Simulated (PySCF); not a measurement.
Species: Mo(CO)6, C₆MoO₆ (singlet state).
Bonds: Mo1–C2, Mo1–C4, Mo1–C6, Mo1–C8, Mo1–C10, Mo1–C12, C2–O3, C4–O5, C6–O7, C8–O9, C10–O11, C12–O13.

Method: PySCF, PBE0-D3(BJ)/def2-SVP geometry optimisation, gas phase, def2 core potentials past Kr; density fitting, grid level 1; the optimiser is geomeTRIC in internal coordinates, started from a GFN2-xTB structure.

Step 0: E = -20328.7012 eV
```
atom  x, y, z in Å  |  force x, y, z in eV/Å
Mo1     0.0020    0.0006    0.0017    0.016  -0.008   0.013
C2     -0.0144    0.0012    1.9815   -0.014   0.007   0.747
O3     -0.0330    0.0056    3.1160   -0.002  -0.002   0.989
C4      0.0077    0.0102   -1.9778   -0.005   0.011  -0.749
O5      0.0069    0.0228   -3.1124    0.006   0.000  -0.990
C6      1.9820    0.0026    0.0028    0.746  -0.002  -0.011
O7      3.1165   -0.0031   -0.0070    0.989   0.004   0.008
C8     -1.9774   -0.0139   -0.0116   -0.746  -0.011  -0.016
O9     -3.1118   -0.0279   -0.0244   -0.993  -0.004  -0.002
C10    -0.0060    1.9803    0.0075   -0.006   0.749   0.008
O11    -0.0115    3.1149    0.0133   -0.002   0.989   0.001
C12     0.0143   -1.9794    0.0027    0.006  -0.742   0.004
O13     0.0246   -3.1139    0.0078    0.004  -0.991  -0.003
```

**Question.** Estimate the geometry and energy of step 1. (The exact step hangs on the optimiser's Hessian estimate; all steps are aligned on step 0, rigid shifts and turns removed.)

**Answer.** E = -20329.0397 eV, largest force 0.435 eV/Å
```
atom  x, y, z in Å  |  force x, y, z in eV/Å
Mo1     0.0012    0.0000    0.0009    0.008   0.006   0.009
C2     -0.0109    0.0021    2.0815   -0.019  -0.005  -0.434
O3     -0.0241    0.0062    3.2228    0.013  -0.002  -0.078
C4      0.0050    0.0088   -2.0795    0.004   0.004   0.431
O5      0.0041    0.0188   -3.2209    0.002  -0.007   0.081
C6      2.0819    0.0055    0.0072   -0.434  -0.013  -0.025
O7      3.2233    0.0032    0.0031   -0.079   0.008   0.013
C8     -2.0790   -0.0158   -0.0154    0.431   0.003   0.007
O9     -3.2204   -0.0287   -0.0279    0.080   0.005   0.004
C10    -0.0054    2.0804    0.0087   -0.009  -0.433  -0.007
O11    -0.0095    3.2219    0.0148    0.004  -0.079  -0.001
C12     0.0125   -2.0805    0.0008    0.003   0.433   0.004
O13     0.0212   -3.2219    0.0040   -0.004   0.079  -0.004
```

The energy changes by -0.3385 eV. The first-order estimate −F·Δx gives -1.0906 eV and the mean of the old and new forces, exact on a quadratic surface, -0.3890 eV. The step makes an angle of 7° with the force vector and moves no atom by more than 0.109 Å.

The cost below is that of the whole optimisation. Time: 3.4 min; peak memory 0.97 GiB. Hardware: an AMD EPYC 7R43 with one thread, shared host with 256 logical CPUs at a one-minute load of 126.
